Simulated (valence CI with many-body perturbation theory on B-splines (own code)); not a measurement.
Values are calculated unless marked as measured or tabulated.
I⁴⁸⁺: what the settings do

Method: relativistic CI+MBPT: three valence electrons over a frozen Dirac-Fock core [He], radial functions for each j: 6 s, 6 p, 5 d, 3 f, 1 g, with the one-electron correlation potential Σ1, the two-electron term Σ2, the three-electron term Σ3, Breit, model QED; selected CI, second order for the rest, scaled by the run's own slope (own B-spline code, finite nucleus).

The last digits are not significant, and no measured levels were compared; by estimate large intervals hold to a few tenths of a per cent, small ones and those within an open d or f shell to about a per cent.

The reference run has the lowest level (2s^2 2p1/2) J=1/2 and an ionisation energy of 8861.81 eV. Its largest variational space holds 3800 state functions.

Levels are named by their leading jj configuration (3d3/2^4 stands for four electrons in 3d with j = 3/2), which in mixed levels can hold well under half, so a name can repeat and another be missing. Letters in brackets count levels of one name in rising energy.

Changed runs:
A. screening of Σ1 on → off; highest l in the core sums 6 → 3
B. correlating orbitals by l 3 3 3 2 1 → 4 4 3 0 0
C. Breit term on → off
D. scale of Σ2 1 → 3 (bad on purpose)

Excitation energies of the reference run in cm⁻¹, and shifts in cm⁻¹:

```tsv
Level	Reference	A	B	C	D
(2s 2p1/2^2) J=1/2	1280540	-83	-51	-50258	-1284
(2s^2 2p3/2) J=3/2	2662340	+15	-37	+46460	-3.1
(2s 2p1/2 2p3/2) J=3/2 [a]	3556180	-66	-745	-2641	-598
(2s 2p1/2 2p3/2) J=5/2	3807130	-66	+272	+26999	-1104
(2s 2p1/2 2p3/2) J=3/2 [b]	4202750	-67	+1269	+12964	-3036
(2s 2p1/2 2p3/2) J=1/2	4207070	-67	+734	-5592	-4634
(2p1/2^2 2p3/2) J=3/2	5577500	-148	+491	-42377	-5939
(2s 2p3/2^2) J=5/2	6365220	-50	+44	+59219	-870
(2s 2p3/2^2) J=1/2	6946870	-50	+929	+29896	-1215
(2s 2p3/2^2) J=3/2	6955510	-50	+1191	+51442	-4490
(2p1/2 2p3/2^2) J=3/2	7990550	-134	+43	+1006	-5890
(2p1/2 2p3/2^2) J=5/2	8147060	-134	+1047	+30207	-5182
Ionisation energy (eV)	8861.81	+0.0096	-0.13	+10.71	-0.15
```

Cost: 4 timed runs behind this took 6 to 6.9 s of wall time each, on one thread of Arm Neoverse V1. The hosts were shared, so the times are rough.
